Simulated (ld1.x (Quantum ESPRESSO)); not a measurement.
Results of a calculation; reference values are marked as such.
**Hardness and transferability of assorted potentials**

Generated with ld1.x 7.5 (TM, RRKJ, ultrasoft, PAW), atompaw 4.2 or ONCVPSP 4.0.1. The cutoff is in Ry: for ld1.x and atompaw files where the sum of valence levels is converged to 10 mRy in a Bessel basis, for ONCV files where the hardest occupied wave has 1 mHa per electron of residual kinetic energy. The error is the largest all-electron minus pseudo excitation energy over each file’s own four to seven test configurations (ionisations up to +4, promotions, holes and added fractions of an electron), all of which were solved. The labels leave out finer settings (local radius, basis sizes, second energies), which also bear on the numbers. Spin-polarised tests are not counted. The rows are a selection from randomly drawn settings: files with unsolved tests, undetermined cutoffs or missed reference levels are left out.

A true bound ghost makes a file unfit for plane-wave use even where its test errors are small: the radial tests pick states by their node count and pass the ghost by.

| element | potential | cutoff (Ry) | largest error (meV) | bound ghosts |
| --- | --- | --- | --- | --- |
| P | TM, PBE, non-relativistic, rc 1.30/1.80 (sp), local s, core correction yes, reference 3s2 3p3 | 35 | +82 | none |
| K | RRKJ, PBEsol, scalar-relativistic, rc 3.05/4.00/4.20 (spd), local s, core correction no, reference 3d0 4s0.5 4p0 | 6 | +49 | none |
| Se | ultrasoft, LDA (PZ), fully relativistic, rc 1.80/1.60/1.34 (spd), local smoothed, core correction yes, reference 4s1 4p5 | 10 | -28 | none |
| Mo | TM semilocal, LDA (PZ), scalar-relativistic, rc 1.15/1.85/1.85 (spd), local d, core correction no, reference 4s2 4p6 4d3 5s0 5p0 | 100 | +153 | none |
| Pd | TM semilocal, PBE, scalar-relativistic, rc 1.45/0.95/1.50 (spd), local s, core correction yes, reference 4s2 4p6 4d8.5 5s0 5p0 | 140 | +1567 | none |
| In | TM, PBE, scalar-relativistic, rc 1.85/2.20/2.30 (spd), local s, core correction no, reference 5s1.75 5p1.25 | 18 | +107 | d |
| W | TM, PBE, fully relativistic, rc 2.60/2.16/2.45 (spd), local s, core correction yes, reference 5p6 5d4 6s1.5 6p0 | 30 | -872 | none |
| Cf | PAW, LDA (PZ), scalar-relativistic, rc 1.34/1.68/2.14/0.86 (spdf), local smoothed, core correction yes, reference 5f10 6s2 6p6 6d1 7s1 7p0 | 200 | -78 | none |

Task: Fill in the row for Hg: ultrasoft, PBE, scalar-relativistic, rc 2.00/2.30/1.45 (spd), local smoothed, core correction yes, reference 5d10 6s1.75 6p0.25.

Result: cutoff 50 Ry, largest error -337 meV, bound ghosts: p, s.

Cost: 9 timed runs behind this took 0.55 to 3 s of wall time each (median 1.4 s), on one thread (processor not recorded).
